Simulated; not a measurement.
Basis sets compared for As(NMe2)3 (C6H18AsN3). The state is a singlet with charge 0. Geometry r2SCAN-D4/def2-SVP. The program on 6 threads of Intel Xeon on a shared host; times are rough, and most runs start from earlier orbitals.

```
atom   x (Å)   y (Å)   z (Å)
 As1  -0.964   0.410   0.250
  N2   0.259   0.232   1.635
  C3  -0.283  -0.043   2.946
  C4   1.613  -0.234   1.443
  H5  -0.288  -1.126   3.200
  H6  -1.320   0.323   3.015
  H7   0.308   0.471   3.731
  H8   1.959   0.030   0.432
  H9   2.294   0.247   2.172
 H10   1.714  -1.333   1.574
 N11   0.244   1.322  -0.872
 C12  -0.205   1.487  -2.243
 C13   0.774   2.559  -0.327
 H14  -0.944   2.310  -2.368
 H15  -0.662   0.557  -2.608
 H16   0.659   1.726  -2.891
 H17   1.043   2.423   0.730
 H18   1.685   2.849  -0.883
 H19   0.063   3.412  -0.398
 N20  -0.941  -1.138  -0.775
 C21  -2.031  -2.065  -0.574
 C22   0.266  -1.742  -1.290
 H23  -2.331  -2.534  -1.532
 H24  -2.911  -1.537  -0.171
 H25  -1.780  -2.890   0.129
 H26   1.040  -0.973  -1.424
 H27   0.667  -2.536  -0.625
 H28   0.073  -2.208  -2.277
```

Binding counts from free atoms (As quartet, N quartet, C triplet, H doublet) in the same basis, without a counterpoise term.

```tsv
level	functions	energy (Eh)	HOMO (eV)	LUMO (eV)	binding per atom (eV)	wall time
PBE-D4/def2-SVP	248	-2638.1618	-4.39	0.01	3.97	6 s
PBE0-D4/def2-SVP	248	-2638.2816	-5.69	0.86	3.90	11 s
```

Q: Estimate the rows for PBE-D4/def2-TZVP, PBE0-D4/def2-TZVP.

A: 
| level | functions | energy (Eh) | HOMO (eV) | LUMO (eV) | binding per atom (eV) | wall time |
| --- | --- | --- | --- | --- | --- | --- |
| PBE-D4/def2-TZVP | 435 | -2638.8850 | -4.53 | -0.31 | 3.94 | 13 s |
| PBE0-D4/def2-TZVP | 435 | -2638.9951 | -5.79 | 0.53 | 3.86 | 30 s |
